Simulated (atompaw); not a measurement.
Ni: PAW (atompaw) pseudisation with LDA (PW92), scalar-relativistic reference atom.

Ni (Z = 28), PAW, made with atompaw 4.2.0.5 (LDA (PW92), scalar-relativistic). Core [Ne], reference 3s2 3p6 3d8 4s1.5 4p0.5. Waves: 3s (bound): rc 0.85 bohr; 4s (bound): rc 1.40 bohr; 3p (bound): rc 1.05 bohr; 4p (bound): rc 1.40 bohr; 3d (bound): rc 1.40 bohr; 3d channel at 0.4 Ry: rc 1.40 bohr. Local part: troulliermartins scheme with l = 3 at 0 Ry, radius 1.30 bohr. Core correction: smooth core density matched at 1.30 bohr. Augmentation charge: sinc compensation charge, radius 1.10 bohr; PAW radius 1.40 bohr; waves and projectors: custom rrkj gramschmidtortho.

Does the generator finish with these settings?

No. atompaw 4.2.0.5 stopped with "atompaw: The overlap operator has at least one negative eigenvalue!": the overlap operator built from these waves and projectors is not positive definite.

Time and hardware: the atompaw run behind this lasted 5.4 s of wall time on one thread (processor not recorded).
